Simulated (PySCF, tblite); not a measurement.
Isomers of C6H8ClNS. Level: GFN2-xTB in tblite, geometry and Hessian alike; calculated harmonic values, unscaled, isolated species. Against measured fundamentals such values can be off by several per cent, at times by over 20. Modes of hydrogen on sulfur can be 10 to 20 % off. One conformer each.

Electronic energies: PBE0/pcSseg-1 single points on the GFN2-xTB geometries (PySCF, gas phase).

```json
{"SMILES": "N#C/C(Cl)=C/CCCS", "electronic energy, lowest = 0 (kJ/mol)": "109.8"}
{"SMILES": "C=C(Cl)SC[C@H](C)C#N", "electronic energy, lowest = 0 (kJ/mol)": "124.4"}
{"SMILES": "CCc1snc(C)c1Cl", "electronic energy, lowest = 0 (kJ/mol)": "0.0"}
```

Problem. How do GFN2-xTB zero-point energies change the relative energies?

Solution. 
| SMILES | ZPE (kJ/mol) | of it from modes above 1550 cm⁻¹ | electronic (kJ/mol) | with ZPE, lowest = 0 (kJ/mol) | lowest mode (cm⁻¹) | rings |
| --- | --- | --- | --- | --- | --- | --- |
| CCc1snc(C)c1Cl | 333.8 | 144.2 | 0.0 | 0.0 | 14 | 1 |
| N#C/C(Cl)=C/CCCS | 323.3 | 164.1 | 109.8 | 99.3 | 13 | 0 |
| C=C(Cl)SC[C@H](C)C#N | 326.2 | 169.6 | 124.4 | 116.9 | 19 | 0 |

The zero-point energies span 10.5 kJ/mol, from `N#C/C(Cl)=C/CCCS` to `CCc1snc(C)c1Cl`. The order is unchanged.

Problem. And how do the electronic energies of GFN2-xTB itself compare?

Solution. `CCc1snc(C)c1Cl` 0.0; `N#C/C(Cl)=C/CCCS` 195.2; `C=C(Cl)SC[C@H](C)C#N` 215.0 kJ/mol, lowest = 0. Against the energies above, taken from the same isomer `CCc1snc(C)c1Cl`, the largest difference is 90.6 kJ/mol.

Wall-clock times with 17 atoms in the input: PBE0/pcSseg-1 NMR shielding in PySCF (3 runs), 46 to 64 s each. They ran on one thread of Arm Neoverse V1 or Intel Xeon Platinum 8259CL. The hosts were shared with other jobs, which can slow a run.
